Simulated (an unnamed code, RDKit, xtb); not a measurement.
Molecule: bromo(trimethyl)silane, C₃H₉BrSi, charge 0, multiplicity 1. SMILES: C[Si](C)(C)Br

Atoms: Si1, C2, C3, C4, Br5, H6, H7, H8, H9, H10, H11, H12, H13, H14. Bonds: Si1-C2, Si1-C3, Si1-C4, Si1-Br5, C2-H6, C2-H7, C2-H8, C3-H9, C3-H10, C3-H11, C4-H12, C4-H13, C4-H14.

Optimised bond lengths (Å) and angles (degrees) at several levels: GFN-FF with xtb; UFF with RDKit; B3LYP-D3(BJ)/def2-TZVP with the unnamed code.

```tsv
coordinate	GFN-FF	UFF	B3LYP-D3(BJ)/def2-TZVP
Si1-C2	1.869	1.867	1.867
Si1-Br5	2.231	2.255	?
C2-H6	1.086	1.109	?
C2-H8	1.087	1.109	?
C2-Si1-C3	107.3	109.5	?
C2-Si1-Br5	111.6	109.5	?
```

**Question.** Complete the blanks.

**Answer.** 
- Si1-Br5, B3LYP-D3(BJ)/def2-TZVP: 2.265
- C2-H6, B3LYP-D3(BJ)/def2-TZVP: 1.091
- C2-H8, B3LYP-D3(BJ)/def2-TZVP: 1.093
- C2-Si1-C3, B3LYP-D3(BJ)/def2-TZVP: 111.6
- C2-Si1-Br5, B3LYP-D3(BJ)/def2-TZVP: 107.3
